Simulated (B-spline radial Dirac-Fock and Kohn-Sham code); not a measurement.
**Photoabsorption cross section of At³⁺ by shell**

System: the At³⁺ ion in the configuration 1s2 2s2 2p6 3s2 3p6 3d10 4s2 4p6 4d10 4f14 5s2 5p6 5d10 6s2 6p2.

Input of the calculation (task.json; shells as n, l, electrons):

```json
{"items": [{
  "Z": 85,
  "q": 3,
  "cfg": [[1, 0, 2], [2, 0, 2], [2, 1, 6], [3, 0, 2], [3, 1, 6], [3, 2, 10], [4, 0, 2], [4, 1, 6], [4, 2, 10], [4, 3, 14], [5, 0, 2], [5, 1, 6], [5, 2, 10], [6, 0, 2], [6, 1, 2]],
  "A": 210,
  "rrms": 5.5391,
  "do": ["binding", "quiet", "photo", "scan"],
  "hv": [40.81, 64.9, 200, 894.0, 1000, 1486.9, 2230.0, 5414.7, 12000, 12300.0, 14700.0, 17479.3, 19300.0, 25800.0, 30000, 49200.0]
}]}
```

Launch: `python xray_run.py task.json out`

These are calculated numbers from a radial atomic solver; the model is a relativistic central-field model (Hartree-Slater potential of the initial state, Latter tail, multipole expansion of the photon field, Dirac-Fock thresholds).

Computed thresholds (eV): K 95759.5, L1 17527.9, L2 16817.1, L3 14247.1, M1 4359.7, M2 4041.1, M3 3456.0, M4 2943.3, M5 2822.2, N1 1085.5, N2 945.3, N3 798.1, N4 571.1, N5 543.7, N6 245.6, N7 239.3, O1 238.4, O2 186.4, O3 156.7, O4 79.76, O5 75.82, P1 51.31, P2 39.49, P3 35.26.

```
photon energy (eV)  total (b)  K (%)  L (%)  M (%)  N (%)  O (%)  P (%)
              64.9     388100      –      –      –      –      –  100.0
               200     748400      –      –      –      –   93.8    6.2
               894  2.459e+06      –      –      –   92.3    7.5    0.3
              1000  2.048e+06      –      –      –   92.0    7.7    0.3
            1486.9     973500      –      –      –   90.6    9.1    0.3
              2230     412800      –      –      –   88.9   10.7    0.4
            5414.7     236200      –      –   77.7   19.1    3.1    0.1
             12000      31500      –      –   77.0   19.2    3.6    0.2
             12300      29550      –      –   77.0   19.2    3.6    0.2
             14700      45620      –   59.3   31.3    7.8    1.5    0.1
           17479.3      40000      –   70.6   22.5    5.6    1.1    0.1
             19300      35980      –   74.9   19.3    4.8    0.9    0.1
             25800      17020      –   75.4   18.8    4.8    1.0    0.1
             30000      11460      –   75.6   18.7    4.7    1.0    0.1
             49200       3054      –   76.0   18.3    4.7    1.0    0.1
```
